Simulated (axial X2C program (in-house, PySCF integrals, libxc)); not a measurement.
**NaFr: cheaper levels and CCSD(T), two-component**

Calculated with an in-house relativistic program for diatomic molecules. Two-component (2c) means X2C with spin–orbit coupling and atomic mean-field two-electron Coulomb and Gaunt terms. Basis: Fr dyall-cv3z [16s18p12d6f1g], Na dyall-cv3z [9s8p5d2f] (cores contracted in-house); Gaussian nuclei, density fitting, unrestricted open shells. Masses: Fr 223.020 u, Na 22.990 u.

State: Ω = 0 (closed shell); fragments Fr + Na.

```tsv
level	Re (Å)	ωe (cm⁻¹)	De (eV)
PBE0	3.878	96.3	0.557
HF	4.089	89.9	-0.101
MP2	3.817	101.6	0.395
CCSD	3.876	97.1	0.516
M06	3.836	101.3	0.697
LDA	3.730	101.1	0.737
PBEsol	3.826	95.9	0.645
```

Correlated methods: 18 electrons correlated (number of frozen shells: Fr 5 s, 4 p, 3 d, 1 f; Na 1 s), 318 virtual spin orbitals or spinors in MP2, 140 natural virtuals in coupled cluster.

CCSD(T), same Hamiltonian and basis:

Re = 3.854 Å, ωe = 96.4 cm⁻¹, De = 0.56 eV; T1 = 0.014 (Lee–Taylor normalisation).

Q: Give the differences from CCSD(T) in the columns below.

A: 

```csv
level,ΔRe (Å),Δωe (cm⁻¹),ΔDe (eV)
PBE0,0.024,-0.1,0.00
HF,0.235,-6.5,-0.66
MP2,-0.037,5.2,-0.17
CCSD,0.022,0.7,-0.04
M06,-0.018,4.9,0.14
LDA,-0.124,4.7,0.18
PBEsol,-0.028,-0.5,0.08
```

Occupations by symmetry block were frozen at the best pattern of an incomplete PBE0 search. The closed shell is kept restricted, so the energy runs too high when the bond is stretched far. De is counted from the lowest determinant-based energies of the atoms at the same level, without counterpoise correction. Coupled cluster ran in a truncated set of natural virtual spinors; the MP2 energy of the rest was added. (T) has no such correction and the atoms are truncated less, which lowers De at CCSD(T) by a hundredth of an eV or more.

Time and hardware: 7 timed runs behind this (inputs of 2 atoms) needed 3.4 s to 3.1 min of wall time each (median 6.4 s), on 2 threads of Arm Neoverse V1. The hosts were shared with other jobs, which can slow a run.
